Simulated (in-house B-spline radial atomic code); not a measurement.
Orbital energies and mean radii along the 88-electron series, configuration [Xe] 4f14 5d10 5f8 6s2. The effective charge is n√(-2ε), a non-relativistic measure. Computed with a B-spline radial code for spherical atoms: Dirac-Hartree-Fock, average of the configuration, finite nuclei.

For ions that NIST doesn't list, the configuration is carried over from the isoelectronic series.

| ion | Z | energy of 5f5/2 (Eh) | mean radius of 5f5/2 (bohr) | energy of 5p3/2 (Eh) | mean radius of 5p3/2 (bohr) | energy of 5p1/2 (Eh) | mean radius of 5p1/2 (bohr) | effective charge of 5f5/2 |
| --- | --- | --- | --- | --- | --- | --- | --- | --- |
| Lr15+ | 103 | -10.873 | 0.79817 | -22.5 | 0.6245 | -26.999 | 0.55043 | 23.317 |
| Rf16+ | 104 | -12.043 | 0.77244 | -24.051 | 0.61297 | -28.872 | 0.53896 | 24.538 |
| Db17+ | 105 | -13.258 | 0.74871 | -25.65 | 0.60183 | -30.815 | 0.52784 | 25.746 |
| Sg18+ | 106 | -14.518 | 0.7267 | -27.298 | 0.59107 | -32.827 | 0.51705 | 26.943 |
| Bh19+ | 107 | ? | ? | ? | ? | ? | ? | ? |
| Hs20+ | 108 | -17.173 | 0.68708 | -30.735 | 0.57059 | -37.063 | 0.49638 | 29.303 |
| Mt21+ | 109 | ? | ? | ? | ? | ? | ? | ? |
| Ds22+ | 110 | -20.005 | 0.65228 | -34.361 | 0.55141 | -41.588 | 0.47686 | 31.627 |
| Rg23+ | 111 | -21.486 | 0.63638 | -36.245 | 0.54227 | -43.962 | 0.46748 | 32.777 |
| Cn24+ | 112 | -23.011 | 0.62136 | -38.174 | 0.53342 | -46.413 | 0.45835 | 33.92 |
| Fl26+ | 114 | ? | ? | ? | ? | ? | ? | ? |
| Mc27+ | 115 | -27.842 | 0.58081 | -44.24 | 0.50846 | -54.243 | 0.4323 | 37.311 |
| Lv28+ | 116 | -29.537 | 0.56859 | -46.355 | 0.50063 | -57.018 | 0.42402 | 38.43 |
| Ts29+ | 117 | -31.275 | 0.55694 | -48.515 | 0.49302 | -59.881 | 0.41593 | 39.544 |
| Og30+ | 118 | -33.055 | 0.54581 | -50.722 | 0.48564 | -62.833 | 0.40801 | 40.654 |

(1) Fill in the row of Bh19+.

(2) Fill in the row of Mt21+.

(3) Fill in the row of Fl26+.

(4) How does the screening of 5f5/2 change?

Results:

(1) energy of 5f5/2 (Eh): -15.823; mean radius of 5f5/2 (bohr): 0.70622; energy of 5p3/2 (Eh): -28.993; mean radius of 5p3/2 (bohr): 0.58066; energy of 5p1/2 (Eh): -34.909; mean radius of 5p1/2 (bohr): 0.50657; effective charge of 5f5/2: 28.128.

(2) energy of 5f5/2 (Eh): -18.567; mean radius of 5f5/2 (bohr): 0.66914; energy of 5p3/2 (Eh): -32.525; mean radius of 5p3/2 (bohr): 0.56084; energy of 5p1/2 (Eh): -39.289; mean radius of 5p1/2 (bohr): 0.48649; effective charge of 5f5/2: 30.469.

(3) energy of 5f5/2 (Eh): -26.189; mean radius of 5f5/2 (bohr): 0.59364; energy of 5p3/2 (Eh): -42.172; mean radius of 5p3/2 (bohr): 0.51653; energy of 5p1/2 (Eh): -51.551; mean radius of 5p1/2 (bohr): 0.44077; effective charge of 5f5/2: 36.186.

(4) Z less the effective charge goes from 79.68 at Z = 103 to 77.35 at Z = 118.

Cost: 15 timed runs behind this needed 1.1 to 3.4 s of wall time each (median 1.5 s), on one thread (processor not recorded).
